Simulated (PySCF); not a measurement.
# Dipole response of Mt⁹⁴⁺ (meitnerium, charge +94)

[Ne] 3s2 3p3, high-spin 4S determinant. All numbers are calculated (PySCF 2.14, the spin-free X2C one-electron Hamiltonian (Gaussian nucleus), in an even-tempered Gaussian basis (16 s from 41 bohr⁻², ratio 2.5; 13 p from 53 bohr⁻², ratio 2.5; 4 d from 200 bohr⁻², ratio 2.7; 4 f from 290 bohr⁻², ratio 2.7)). Coupled (time-dependent) response in atomic units; α is the mean over directions.

| method | mean α (bohr³) | C₆ (like pair) | S(−4) |
| --- | --- | --- | --- |
| UHF | 0.0001916 | 2.823e-06 | 2.386e-08 |
| PBE0 | 0.0001910 | 2.810e-06 | 2.367e-08 |

S(−4) is the Cauchy moment in α(ω) = α(0) + S(−4) ω² + …

α(iu) at UHF:

```json
{"u (hartree)": "0", "α(iu) (bohr³)": "0.0001916"}
{"u (hartree)": "10.0", "α(iu) (bohr³)": "0.0001893"}
{"u (hartree)": "20.0", "α(iu) (bohr³)": "0.0001826"}
{"u (hartree)": "40.0", "α(iu) (bohr³)": "0.0001604"}
{"u (hartree)": "60.0", "α(iu) (bohr³)": "0.0001343"}
{"u (hartree)": "80.0", "α(iu) (bohr³)": "0.0001106"}
{"u (hartree)": "100", "α(iu) (bohr³)": "9.132e-05"}
{"u (hartree)": "150", "α(iu) (bohr³)": "6.014e-05"}
{"u (hartree)": "200", "α(iu) (bohr³)": "4.357e-05"}
{"u (hartree)": "300", "α(iu) (bohr³)": "2.782e-05"}
{"u (hartree)": "500", "α(iu) (bohr³)": "1.634e-05"}
```

For an ion, C₆ is the dispersion term alone; charge-induced terms of lower order in 1/R come first.

Spin-orbit coupling, which splits the p, d and f shells strongly at this Z, is absent. Spin-orbit coupling is strong in this species (close to jj coupling), so the high-spin LS determinant is a model state, not a physical level.
